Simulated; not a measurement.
Ionisation ladder of gadolinium, from Gd XXIII to Gd XLIV. Each ion is in the ground configuration listed by NIST, and IE = E(next ion) - E(this ion). Method: Dirac Kohn-Sham, exchange-only PBE, spin-unpolarised, spherical densities, finite nucleus; open shells fill j = l - 1/2 first; Fermi nuclear charge, rms radius 5.1569 fm; computed with a radial shooting solver on a logarithmic mesh with Libxc functionals.

Gd XXIII: configuration [Kr] 4d6; E (hartree) -11075.8536; IE, Delta-SCF (eV) 719.32; -e(HOMO) (eV) 699.31; HOMO 4d5/2; IE, NIST (eV) 719; kind theory; error (eV) +0.3
Gd XXIV: configuration [Kr] 4d5; E (hartree) -11049.4191; IE, Delta-SCF (eV) 759.75; -e(HOMO) (eV) 739.43; HOMO 4d5/2; IE, NIST (eV) 761; kind theory; error (eV) -1.2
Gd XXV: configuration [Kr] 4d4; E (hartree) -11021.4986; IE, Delta-SCF (eV) 809.11; -e(HOMO) (eV) 788.28; HOMO 4d3/2; IE, NIST (eV) 810; kind theory; error (eV) -0.9
Gd XXVI: configuration [Kr] 4d3; E (hartree) -10991.7644; IE, Delta-SCF (eV) 851.18; -e(HOMO) (eV) 830.05; HOMO 4d3/2; IE, NIST (eV) 851; kind theory; error (eV) +0.2
Gd XXVII: configuration [Kr] 4d2; E (hartree) -10960.4840; IE, Delta-SCF (eV) 893.85; -e(HOMO) (eV) 872.42; HOMO 4d3/2; IE, NIST (eV) 895; kind theory; error (eV) -1.2
Gd XXVIII: configuration [Kr] 4d1; E (hartree) -10927.6357; IE, Delta-SCF (eV) 937.10; -e(HOMO) (eV) 915.38; HOMO 4d3/2; IE, NIST (eV) 937; kind theory; error (eV) +0.1
Gd XXIX: configuration [Kr]; E (hartree) -10893.1980; IE, Delta-SCF (eV) 1100.7; -e(HOMO) (eV) 1079.0; HOMO 4p3/2; IE, NIST (eV) 1100; kind theory; error (eV) +0.7
Gd XXX: configuration [Ar] 3d10 4s2 4p5; E (hartree) -10852.7472; IE, Delta-SCF (eV) 1144.5; -e(HOMO) (eV) 1122.6; HOMO 4p3/2; IE, NIST (eV) 1142; kind theory; error (eV) +2.5
Gd XXXI: configuration [Ar] 3d10 4s2 4p4; E (hartree) -10810.6878; IE, Delta-SCF (eV) 1188.6; -e(HOMO) (eV) 1166.5; HOMO 4p3/2; IE, NIST (eV) 1189; kind theory; error (eV) -0.4
Gd XXXII: configuration [Ar] 3d10 4s2 4p3; E (hartree) -10767.0081; IE, Delta-SCF (eV) 1233.0; -e(HOMO) (eV) 1210.7; HOMO 4p3/2; IE, NIST (eV) 1233; kind theory; error (eV) 0.0
Gd XXXIII: configuration [Ar] 3d10 4s2 4p2; E (hartree) -10721.6974; IE, Delta-SCF (eV) 1324.0; -e(HOMO) (eV) 1300.8; HOMO 4p1/2; IE, NIST (eV) 1321; kind theory; error (eV) +3.0
Gd XXXIV: configuration [Ar] 3d10 4s2 4p1; E (hartree) -10673.0402; IE, Delta-SCF (eV) 1370.6; -e(HOMO) (eV) 1347.3; HOMO 4p1/2; IE, NIST (eV) 1368; kind theory; error (eV) +2.6
Gd XXXV: configuration [Ar] 3d10 4s2; E (hartree) -10622.6711; IE, Delta-SCF (eV) 1490.0; -e(HOMO) (eV) 1466.6; HOMO 4s1/2; IE, NIST (eV) 1481; kind theory; error (eV) +9.0
Gd XXXVI: configuration [Ar] 3d10 4s1; E (hartree) -10567.9130; IE, Delta-SCF (eV) 1537.3; -e(HOMO) (eV) 1513.6; HOMO 4s1/2; IE, NIST (eV) 1532.3; kind semi-emp.; error (eV) +5.0
Gd XXXVII: configuration [Ar] 3d10; E (hartree) -10511.4170; IE, Delta-SCF (eV) 2619.1; -e(HOMO) (eV) 2567.0; HOMO 3d5/2; IE, NIST (eV) 2621; kind theory; error (eV) -1.9
Gd XXXVIII: configuration [Ar] 3d9; E (hartree) -10415.1682; IE, Delta-SCF (eV) 2724.1; -e(HOMO) (eV) 2671.3; HOMO 3d5/2; IE, NIST (eV) 2720; kind theory; error (eV) +4.1
Gd XXXIX: configuration [Ar] 3d8; E (hartree) -10315.0589; IE, Delta-SCF (eV) 2830.7; -e(HOMO) (eV) 2777.1; HOMO 3d5/2; IE, NIST (eV) 2827; kind theory; error (eV) +3.7
Gd XL: configuration [Ar] 3d7; E (hartree) -10211.0343; IE, Delta-SCF (eV) 2938.7; -e(HOMO) (eV) 2884.4; HOMO 3d5/2; IE, NIST (eV) 2941; kind theory; error (eV) -2.3
Gd XLI: configuration [Ar] 3d6; E (hartree) -10103.0403; IE, Delta-SCF (eV) 3048.1; -e(HOMO) (eV) 2993.2; HOMO 3d5/2; IE, NIST (eV) 3050; kind theory; error (eV) -1.9
Gd XLII: configuration [Ar] 3d5; E (hartree) -9991.0237; IE, Delta-SCF (eV) 3159.0; -e(HOMO) (eV) 3103.3; HOMO 3d5/2; IE, NIST (eV) 3160; kind theory; error (eV) -1.0
Gd XLIII: configuration [Ar] 3d4; E (hartree) -9874.9320; IE, Delta-SCF (eV) 3310.4; -e(HOMO) (eV) 3253.1; HOMO 3d3/2; IE, NIST (eV) 3312; kind theory; error (eV) -1.6
Gd XLIV: configuration [Ar] 3d3; E (hartree) -9753.2783; IE, Delta-SCF (eV) 3425.8; -e(HOMO) (eV) 3367.8; HOMO 3d3/2; IE, NIST (eV) 3424; kind theory; error (eV) +1.8

Reference values: NIST Atomic Spectra Database (exp. = measured, semi-emp. = semi-empirical, theory = theoretical value adopted there). The ionisation energy per charge of the ion left behind rises most, in proportion, at Gd XXXVII ([Ar] 3d10), from 42.704 to 70.785 eV. Spin polarisation and multiplet splitting are left out, so open shells lie too high by an amount that depends on their filling.

Beside tabulated values, note that spin-unpolarised runs miss the spin-polarisation part of the exchange energy of open shells.

Timing: 23 timed runs behind this took 0.06 to 0.11 s of wall time each (median 0.09 s), on one thread (processor not recorded).
